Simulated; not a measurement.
Reaction (hydrogenolysis of a B–C bond): `O=CBO[SiH3]` + H₂ → `BO[SiH3]` + `C=O`

Gas-phase electronic energies from the program, PBE0-D4/def2-TZVP geometries. CCSD(T)/CBS adds triple-zeta CCSD(T) − MP2 to the extrapolated MP2 energy (def2 sets, frozen cores). This one scheme is used for every species. One conformer a species, not always the lowest.

`O=CBO[SiH3]`:

Z-matrix (Å, degrees):
```
Si
O 1 1.678
H 1 1.480 2 111.0
H 1 1.480 2 111.0 3 -126.6
H 1 1.485 2 103.4 3 116.7
B 2 1.332 1 134.2 3 63.2
C 6 1.614 2 116.4 1 0.0
H 6 1.198 2 120.4 1 -180.0
O 7 1.213 6 118.7 2 0.1
H 7 1.112 6 122.5 2 -179.9
```

H₂:

Z-matrix (Å, degrees):
```
H
H 1 0.746
```

`BO[SiH3]`:

```xyz
8

B    -0.754    1.204    0.652
O    -0.499    0.386   -0.387
Si    0.530   -0.901   -0.567
H    -0.172    1.053    1.695
H    -1.566    2.073    0.499
H     1.281   -1.136    0.693
H     1.464   -0.587   -1.673
H    -0.283   -2.091   -0.912
```

`C=O`:

```xyz
4

C    -0.005   -0.001    0.000
O     1.153    0.295   -0.025
H    -0.351   -0.990    0.363
H    -0.798    0.696   -0.338
```

```json
{"species": "`O=CBO[SiH3]`", "CCSD(T)/def2-TZVPP energy (Eh)": "-505.19544"}
{"species": "H₂", "CCSD(T)/def2-TZVPP energy (Eh)": "-1.17233"}
{"species": "`BO[SiH3]`", "CCSD(T)/def2-TZVPP energy (Eh)": "-392.03682"}
{"species": "`C=O`", "CCSD(T)/def2-TZVPP energy (Eh)": "-114.33744"}
```

(1) Work out ΔE.

Largest T1 diagnostic among the species: 0.015.

## Answers

(1) ΔE = (-392.03682) + (-114.33744) − (-505.19544) − (-1.17233) = -0.00649 Eh = -17.0 kJ/mol. CCSD(T)/CBS gives -14.8 kJ/mol.

From r2SCAN to r2SCAN0 (25 % exact exchange), in def2-TZVPP and without D4, ΔE moves by −5.4 kJ/mol. The D4 term adds +10.4 kJ/mol with B3LYP and +5.6 kJ/mol with PBE0; it sums over pairs of atoms, weighted by their polarisabilities, and B3LYP, whose exchange is more repulsive, gets the larger term.

B3LYP here is the variant with VWN-RPA as its local correlation; programs differ in this.

Wall-clock times of runs on species here (2 to 10 atoms): PBE0-D4/def2-TZVPP single point (4 runs), 0.05 to 2.2 s each; CCSD(T)/def2-TZVPP single point (4 runs), 0.1 s to 1.7 min each; PBE0-D4/def2-TZVP relaxation (4 runs), 0.15 to 24 s each; PBE0-D4/def2-TZVP vibrational analysis (4 runs), 0.15 s to 1.9 min each. They ran on 2 to 4 threads of Arm Neoverse V2 (where recorded). Some hosts were shared with other jobs. The program was a development build.
